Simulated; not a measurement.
Ideal-gas functions of C$_{2}$H$_{3}$FSSi, SMILES `FC1=CS[SiH2]1` at 298.15 K and 1 bar, from a frequency run at PBE0-D4/def2-TZVP.

Molar mass 106.2 g/mol, point group Cs (symmetry number 1), electronic degeneracy 1, moments of inertia 85.264, 195.38, 274.683 u Å². Harmonic wavenumbers (cm⁻¹, unscaled): 212, 288, 331, 436, 496, 566, 642, 643, 740, 818, 875, 952, 1162, 1262, 1647, 2244, 2254, 3201.

Use S(trans) = R[1.5 ln M + 2.5 ln T − 1.1517]; rotational temperatures θ = 24.2544 K / I; S(rot) = R[ln(√π/σ · √(T³/θAθBθC)) + 1.5]; for each mode x = 1.438777 ν̃/T, S = R[x/(eˣ − 1) − ln(1 − e⁻ˣ)] and H = RT x/(eˣ − 1); 1 cm⁻¹ = 0.0119627 kJ/mol; R = 8.31446 J/(mol·K).

**Question.** By hand: the entropy, in J/(mol·K).

**Answer.** Translation 167.0. Rotation: θ = 0.2845, 0.1241, 0.0883 K, giving 112.3. Vibration, mode by mode: 8.48, 6.22, 5.25, 3.51, 2.80, 2.14, 1.60, 1.60, 1.10, 0.81, 0.65, 0.47, 0.20, 0.13, 0.03, 0.00, 0.00, 0.00, in all 35.0. Electronic 0.0. Sum 314.3 J/(mol·K).

**Question.** By hand: H − E and G − E in kJ/mol, counted from the electronic energy.

**Answer.** Zero-point energy ½ × 18769 × 0.0119627 = 112.3; thermal vibration 6.9; translation, rotation and pV give 4 RT = 9.9. H − E = 129.1 kJ/mol, and G − E = 129.1 − 298.15 × 314.3/1000 = 35.4 kJ/mol.

Vibration gives 11 % of the entropy.

Wall times of runs on this molecule (8 atoms): PBE0-D4/def2-TZVP relaxation, 40 s; PBE0-D4/def2-TZVP vibrational analysis, 3.3 min. They ran on 2 threads of Arm Neoverse V1. The hosts were shared with other jobs. The program was a development build.
